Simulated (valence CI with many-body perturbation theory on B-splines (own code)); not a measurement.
# Energy levels of Bk⁵⁸⁺

Calculated by configuration interaction combined with many-body perturbation theory (CI+MBPT): three valence electrons over a frozen Dirac-Fock core [Kr], radial functions for each j: 9 s, 9 p, 10 d, 8 f, 5 g, 3 h, 1 i, with the one-electron correlation potential Σ1, the two-electron term Σ2, the three-electron term Σ3, Breit, model QED; selected CI, second order for the rest (own B-spline code, finite nucleus).

No measured spectrum was set against this ion. As an estimate, large intervals hold to a few tenths of a per cent, small ones and those within an open d or f shell to about a per cent. The list stops below the first excitations out of the core. Only levels of the ground parity were solved; by the run's estimate the other parity begins above the list, which can be wrong where configurations are misplaced.

Levels 1 to 16 of 16, with energies above the lowest level, (4d3/2^3) J=3/2. "Leading %" is the weight of the configuration and term that name the level; weights of strongly mixed levels are sums over their largest components and can fall short. In the jj column 3d3/2^4 stands for four electrons in 3d with j = 3/2. Lifetimes count E1, E2, E3, M1 and M2 decay at the calculated energies, and are blank where another channel may lead or the interval is too uncertain; long ones can be off by a factor of two.

| No. | Configuration | Term | J | E (cm⁻¹) | Leading % | Second component | Lifetime | g | Leading jj |
| --- | --- | --- | --- | --- | --- | --- | --- | --- | --- |
| 1 | 4d3 | 2D | 3/2 | 0 | 42 | 39 % 4d3 4F |  | 0.754 | 4d3/2^3 (100 %) |
| 2 | 4d3 | 4F | 5/2 | 583610 | 79 | 19 % 4d3 2D | 233 ns | 1.060 | 4d3/2^2 4d5/2 (100 %) |
| 3 | 4d3 | 4P | 3/2 | 608530 | 38 | 34 % 4d3 4F | 300 ns | 1.153 | 4d3/2^2 4d5/2 (100 %) |
| 4 | 4d3 | 2H | 9/2 | 631810 | 50 | 40 % 4d3 2G |  | 1.023 | 4d3/2^2 4d5/2 (100 %) |
| 5 | 4d3 | 2G | 7/2 | 633940 | 51 | 26 % 4d3 4F | 173 μs | 1.030 | 4d3/2^2 4d5/2 (99 %) |
| 6 | 4d3 | 4P | 1/2 | 634710 | 56 | 44 % 4d3 2P | 806 ns | 1.775 | 4d3/2^2 4d5/2 (100 %) |
| 7 | 4d3 | 2D | 5/2 | 745780 | 51 | 25 % 4d3 2F | 3.46 μs | 1.202 | 4d3/2^2 4d5/2 (99 %) |
| 8 | 4d3 | 4F | 7/2 | 1207300 | 72 | 26 % 4d3 2G | 138 ns | 1.138 | 4d3/2 4d5/2^2 (100 %) |
| 9 | 4d3 | 4F | 9/2 | 1232600 | 48 | 40 % 4d3 2H | 234 ns | 1.128 | 4d3/2 4d5/2^2 (99 %) |
| 10 | 4d3 | 4P | 3/2 | 1251600 | 40 | 36 % 4d3 2D | 127 ns | 1.094 | 4d3/2 4d5/2^2 (100 %) |
| 11 | 4d3 | 2P | 1/2 | 1266100 | 56 | 44 % 4d3 4P | 187 ns | 1.545 | 4d3/2 4d5/2^2 (100 %) |
| 12 | 4d3 | 4P | 5/2 | 1267000 | 48 | 31 % 4d3 2D | 218 ns | 1.333 | 4d3/2 4d5/2^2 (99 %) |
| 13 | 4d3 | 2H | 11/2 | 1276100 | 100 |  | 617 ns | 1.082 | 4d3/2 4d5/2^2 (100 %) |
| 14 | 4d3 | 2F | 7/2 | 1314100 | 74 | 24 % 4d3 2G | 486 ns | 1.075 | 4d3/2 4d5/2^2 (100 %) |
| 15 | 4d3 | 2F | 5/2 | 1315700 | 45 | 42 % 4d3 2D | 376 ns | 1.071 | 4d3/2 4d5/2^2 (99 %) |
| 16 | 4d3 | 2D | 3/2 | 1409400 | 85 | 11 % 4d3 2P | 289 ns | 0.849 | 4d3/2 4d5/2^2 (99 %) |

The ionisation energy to 4d2 3F_2 of the next ion comes out as 3711.5 eV (NIST: 3709 ± 6 eV (theoretical)). All 16 levels together are meant to be complete up to 1605300 cm⁻¹.

Cost: the run behind this took 63 s on one thread of Arm Neoverse V1. The host was shared, so the time is rough.
